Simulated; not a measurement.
Problem. Cf2+, 96 electrons, occupied as [Rn] 5f10. All-electron calculation, Dirac Kohn-Sham, PBE, spin-unpolarised, spherical densities, finite nucleus; open shells fill j = l - 1/2 first; Fermi nuclear charge, rms radius 5.84 fm (estimated from 0.836 A^(1/3) + 0.57 fm). Program: a radial shooting solver on a logarithmic mesh with Libxc functionals. Some entries of the table are withheld. Estimate them.

orbital,occ.,eigenvalue (hartree),<r> (bohr)
1s1/2,2,-4965.589,(1)
2s1/2,2,-950.7825,0.05117
2p1/2,2,-920.1643,0.04100
2p3/2,4,-726.6488,0.05208
3s1/2,2,-245.1250,0.1336
3p1/2,2,-230.8440,0.1250
3p3/2,4,-185.5211,0.1448
3d3/2,4,(2),(3)
3d5/2,6,(4),(5)
4s1/2,2,-65.03276,0.2887
4p1/2,2,-58.40860,0.2858
4p3/2,4,-46.22027,0.3240
4d3/2,4,-35.70838,0.3182
4d5/2,6,-33.52050,0.3293
4f5/2,6,-19.67209,0.3132
4f7/2,8,-19.07253,0.3185
5s1/2,2,-15.17667,0.5903
5p1/2,2,-12.47255,0.6091
5p3/2,4,-9.37873,0.6898
5d3/2,4,-5.40989,(6)
5d5/2,6,-4.95040,(7)
6s1/2,2,-2.57020,1.307
6p1/2,2,-1.77600,1.458
6p3/2,4,-1.29996,1.724
5f5/2,6,-0.69367,1.167
5f7/2,4,-0.63417,1.211
7s1/2,0,-0.56336,3.312
6d3/2,0,-0.49792,2.618
6d5/2,0,-0.47035,2.753

Solution. 
(1) 1s1/2 <r> (bohr): 0.01240
(2) 3d3/2 eigenvalue (hartree): -162.9132
(3) 3d3/2 <r> (bohr): 0.1244
(4) 3d5/2 eigenvalue (hartree): -154.0703
(5) 3d5/2 <r> (bohr): 0.1301
(6) 5d3/2 <r> (bohr): 0.7585
(7) 5d5/2 <r> (bohr): 0.7864

Cost: the calculation behind this took 0.27 s (wall time) on one thread (processor not recorded).
